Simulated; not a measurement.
Consider the substitution at a C–O bond: `C[O][GeH2][OH]` + `[OH][Ga]([Br])[O][SiH3]` → `C[O][Ga]([Br])[O][SiH3]` + `[OH][GeH2][OH]`.

Program: an electronic-structure code. Geometries: PBE0-D4/def2-TZVP. ΔE: electronic, gas phase. CCSD(T)/CBS adds triple-zeta CCSD(T) − MP2 to the extrapolated MP2 energy (def2 sets, frozen cores). DFT in def2-TZVPP. B3LYP here is the variant with VWN-RPA as its local correlation; programs differ in this. HSE06 is defined as in plane-wave codes. For Br, Ga, Ge outer-core shells are correlated without core-valence functions, which leaves a few kJ/mol of doubt a bond. Scalar relativity is left out up to krypton. One conformer a species, not always the lowest.

`C[O][GeH2][OH]`:

Z-matrix (Å, degrees):
```
C
O 1 1.407
H 1 1.098 2 112.0
H 1 1.092 2 108.1 3 -118.9
H 1 1.099 2 112.4 3 122.1
Ge 2 1.776 1 119.4 3 -72.7
O 6 1.764 2 105.5 1 -162.4
H 6 1.545 2 107.2 1 -42.3
H 6 1.534 2 112.1 1 83.2
H 7 0.960 6 112.2 2 49.5
```

`[OH][Ga]([Br])[O][SiH3]`:

Z-matrix (Å, degrees):
```
Si
O 1 1.639
H 1 1.488 2 111.2
H 1 1.487 2 110.1 3 120.6
H 1 1.485 2 108.4 3 -120.1
Ga 2 1.766 1 138.4 3 -27.3
Br 6 2.256 2 121.2 1 0.4
O 6 1.766 2 118.7 1 -179.6
H 8 0.961 6 112.3 2 0.1
```

`C[O][Ga]([Br])[O][SiH3]`:

Z-matrix (Å, degrees):
```
C
O 1 1.414
H 1 1.095 2 113.2
H 1 1.094 2 109.2 3 120.8
H 1 1.094 2 109.3 3 -120.8
Ga 2 1.760 1 122.0 3 0.4
O 6 1.766 2 118.2 1 0.0
Br 6 2.256 2 120.3 1 -180.0
Si 7 1.638 6 138.5 2 -179.7
H 9 1.487 7 110.2 6 90.3
H 9 1.485 7 108.3 6 -150.3
H 9 1.488 7 111.2 6 -30.3
```

`[OH][GeH2][OH]`:

Z-matrix (Å, degrees):
```
Ge
O 1 1.773
O 1 1.776 2 110.8
H 1 1.525 2 104.9 3 114.7
H 1 1.543 2 109.7 3 -119.9
H 2 0.959 1 113.6 3 70.1
H 3 0.959 1 113.3 2 -91.5
```

```tsv
level	ΔE (kJ/mol)
revPBE-D4	1.8
r2SCAN0-D4	3.2
HSE06-D4	2.6
B2PLYP	2.4
B3LYP	2.6
r2SCANh	3.3
SCS-MP2/def2-TZVPP	2.6
MP2/def2-QZVPP	2.5
```

Task: What does CCSD(T)/CBS give? (Estimate.)

Result: The calculation gave: +2.4 kJ/mol. The listed levels differ from it by -0.6, 0.8, 0.2, 0.0, 0.2, 0.9, 0.2, 0.1 kJ/mol.

Largest T1 diagnostic among the species: 0.012.

Leaving LDA and LC-ωPBE aside and taking each functional with its dispersion term where it has one, the values, not all of them listed here, spread over 2.9 kJ/mol, from BLYP-D4 to B97M-V.

CCSD(T)/CBS has its own doubt, a few kJ/mol and more with outer-core shells, so smaller differences from it don't rank the levels.

Wall times of runs on species here (7 to 12 atoms): HSE06-D4/def2-TZVPP single point (2 runs), 0.95 to 1.8 s each on 2 to 4 threads; PBE0-D4/def2-TZVPP single point (4 runs), 0.8 to 8.5 s each on 2 to 4 threads, plus one NVIDIA H100 GPU for one of the runs; LC-wPBE/def2-TZVPP single point (2 runs), 5.5 to 8.5 s each on 2 threads, plus one NVIDIA H100 GPU for one of the runs; PBE0-D4/def2-TZVP vibrational analysis (3 runs), 27 to 73 s each on 2 to 4 threads, plus one NVIDIA H100 GPU for one of the runs. The processor was AMD EPYC 7R13 (where recorded). Some hosts and some GPUs were shared with other jobs. The program was a development build.
